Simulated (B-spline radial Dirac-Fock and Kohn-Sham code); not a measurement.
Z = 84 (polonium), transition energy 20.5 keV. The computed values come from a B-spline atomic structure program: a Dirac-Hartree-Slater potential of the neutral atom with a Latter tail (no hole, which puts coefficients of high multipoles low close above an edge), finite nucleus with surface currents. The K shell is not open to conversion at this energy. Subshells that would emit electrons below 1 keV are left out.

Q: A pure transition shows α(L) = 3.25e+07, L1/L2 = 0.00279 and L1/L3 = 0.00180. What is its multipolarity?
A. M4
B. E3
C. E4
D. M2
E. E2
F. M3
G. M1
H. E1

A: C. For comparison, α(L), L1/L2, L1/L3 are E1 5.18, 0.556, 0.390; E2 11700, 0.0266, 0.0237; E3 1.28e+06, 0.00756, 0.00640; M1 174, 9.13, 106; M2 33600, 24.5, 1.64; M3 7.50e+06, 47.9, 0.0880; M4 5.63e+08, 61.6, 0.0112.
